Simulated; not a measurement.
Stretching the Si3–H4 bond in H4PbSi (SMILES [SiH3][PbH]) (multiplicity 1 held, fragments rigid). Energies count from the point at 1.489 Å.
Geometry at that point (charge 0, multiplicity 1):
```
atom    x (Å)    y (Å)    z (Å)
----  -------  -------  -------
Pb     0.0126   0.3548   0.3307
H     -0.4305   1.4750  -1.0801
Si    -0.0332  -1.7270  -1.4655
H      0.9531  -1.4987  -2.5576
H     -1.3757  -1.8428  -2.0994
H      0.2809  -3.0511  -0.8638
```

Restricted levels (R-, RO-) in cc, def2 and unpolarised 6-31G sets keep to the state of the molecule at rest. U- levels take the lowest unrestricted solution at each point, which mixes spins at long bonds. Levels need not reach the same state.

Correlated levels freeze the cores. Filled d and f shells under p-block atoms count as core.

The values were computed with an electronic-structure code (Gaussian orbitals). Values without a source in brackets are computed. In def2 rows elements past Kr take small-core potentials, without spin–orbit coupling.

Q: One of these levels gives 67.67 kcal/mol for the energy at R = 4.765 Å. Name it.
(A) R-MP2/def2-SVP
(B) R-HF/def2-SVP
(C) U-HF/def2-SVP
(D) R-CCSDT/def2-SVP

A: C, U-HF/def2-SVP. The others give 158.57 (R-HF/def2-SVP), 114.26 (R-MP2/def2-SVP), 82.71 (R-CCSDT/def2-SVP)

Doubts at one or more of the structures used: a restricted determinant that unrestricted orbitals would lower (R-HF/def2-SVP, R-MP2/def2-SVP, R-CCSDT/def2-SVP); a spin-contaminated determinant (U-HF/def2-SVP); other coupled-cluster roots lie near (R-CCSDT/def2-SVP); T1 above 0.05 (R-CCSDT/def2-SVP).

The program is a first-principles code.
